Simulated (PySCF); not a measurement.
# Two-dimensional NMR puzzle

Compound of formula C5H10N2OSi. Correlations simulated from computed shifts and the bond graph:

HSQC (one-bond C–H):
```csv
δH,δC
7.32,149.8
7.08,139.7
4.51,67.1
3.13,56.5
```

HMBC (two and three bonds, from the bond graph):
```csv
δH,δC
7.32,"139.7, 139.4"
7.08,"149.8, 139.4, 67.1"
4.76,"149.8, 139.4"
4.51,"139.7, 139.4, 56.5"
3.13,67.1
```

Carbons without hydrogens: δ 139.4.

PySCF 2.14 calculation with PBE0-D3(BJ)/def2-SVP geometry and CAM-B3LYP/pcSseg-1 with gauge-including orbitals; in vacuum, equivalent nuclei averaged, non-relativistic, single conformer.

Chemical shifts δ = σref − σ; TMS for ¹H, ¹³C, all at this level.

Exchangeable hydrogens are left out of these lists.

Q: Work out the connectivity.

A: SMILES N1([SiH3])C(COC)=CN=C1.

Structure with atom numbers: `[CH3:1][O:2][CH2:3][c:4]1[cH:5][n:6][cH:7][n:8]1[SiH3:9]`. Each H is labelled by its parent atom.

δC 149.8 is C7, an aromatic CH between two ring heteroatoms (δH 7.32). δC 139.7 is C5, an aromatic CH next to a ring nitrogen (δH 7.08). δC 139.4 is C4, a substituted aromatic carbon next to a ring nitrogen. δC 67.1 is C3, an sp3 CH2 bonded to O, on an aromatic ring (δH 4.51). δC 56.5 is C1, a methyl carbon bonded to O (δH 3.13). HMBC from δH 7.32 reaches the proton-free carbon C4. HMBC from δH 7.08 reaches the proton-free carbon C4. HMBC from δH 4.76 reaches the proton-free carbon C4. HMBC from δH 4.51 reaches the proton-free carbon C4.

The data come from this structure; uniqueness wasn't tested.

Shifts are as computed, not scaled to solution data. Of 1211 compounds with measured shifts, 218 miss one by over three times the rms of a fit or turn the order of signals round; such compounds aren't used in these exercises.

Timing: the CAM-B3LYP/pcSseg-1 NMR shielding run behind this (19 atoms in its input) needed 85 s of wall time on one thread of Arm Neoverse N1, with a peak memory of 1.1 GiB. The host was shared with other jobs, which can slow a run.
